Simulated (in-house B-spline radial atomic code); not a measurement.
Successive ionisation energies of radium; each step leads to the configuration of the next row (after the last: [Xe] 4f14 5d3/2(4) 5d5/2(5)). Dirac energy differences include first-order Breit, QED and recoil terms. NIST's values go from ground level to ground level; the uncertainty of those that are theory runs from under 0.1 % in few-electron ions to several per cent in heavy many-electron ones. Computed with an all-electron radial atomic-structure program (B-spline basis): Dirac-Hartree-Fock, jj configuration that fills j = l - 1/2 first, finite nuclei.

A number in brackets counts the electrons of a j subshell.

```csv
ion,configuration,ionisation energy (eV),tabulated value (eV),tabulated kind,computed minus tabulated (eV),highest orbital,largest mean radius (bohr)
Ra,[Rn] 7s2,4.35,5.278424,measured,-0.93,7s1/2,5.0328
Ra+,[Rn] 7s1,?,?,measured,?,?,?
Ra2+,[Xe] 4f14 5d10 6s2 6p6,31.22,31,tabulated theory,0.22,6p3/2,2.1324
Ra3+,[Xe] 4f14 5d10 6s2 6p1/2(2) 6p3/2(3),41.62,41,tabulated theory,0.62,6p3/2,2.0634
Ra4+,[Xe] 4f14 5d10 6s2 6p1/2(2) 6p3/2(2),?,?,tabulated theory,?,?,?
Ra5+,[Xe] 4f14 5d10 6s2 6p1/2(2) 6p3/2(1),63.87,64,tabulated theory,-0.13,6p3/2,1.9515
Ra6+,[Xe] 4f14 5d10 6s2 6p1/2(2),82.63,82,tabulated theory,0.63,6p1/2,1.7489
Ra7+,[Xe] 4f14 5d10 6s2 6p1/2(1),?,?,tabulated theory,?,?,?
Ra8+,[Xe] 4f14 5d10 6s2,124.32,124,tabulated theory,0.32,6s1/2,1.5471
Ra9+,[Xe] 4f14 5d10 6s1,139.74,140,tabulated theory,-0.26,6s1/2,1.5201
Ra10+,[Xe] 4f14 5d10,205.32,204.9,tabulated theory,0.42,5d5/2,0.97069
```

Question: Fill in the row of Ra+.

Answer: ionisation energy (eV): 9.44; tabulated value (eV): 10.14718; computed minus tabulated (eV): -0.71; highest orbital: 7s1/2; largest mean radius (bohr): 4.5165.

Question: Fill in the row of Ra4+.

Answer: ionisation energy (eV): 52.52; tabulated value (eV): 52.9; computed minus tabulated (eV): -0.38; highest orbital: 6p3/2; largest mean radius (bohr): 2.0041.

Question: Fill in the row of Ra7+.

Answer: ionisation energy (eV): 96.26; tabulated value (eV): 97; computed minus tabulated (eV): -0.74; highest orbital: 6p1/2; largest mean radius (bohr): 1.7091.

Question: Where is the largest jump?

Answer: From Ra+ to Ra2+, by a factor of 3.31 (9.436 to 31.223 eV); the highest orbital goes from 7s1/2 to 6p3/2.

Cost: 12 timed runs behind this needed 1.1 to 3.2 s of wall time each (median 1.5 s), on one thread (processor not recorded).
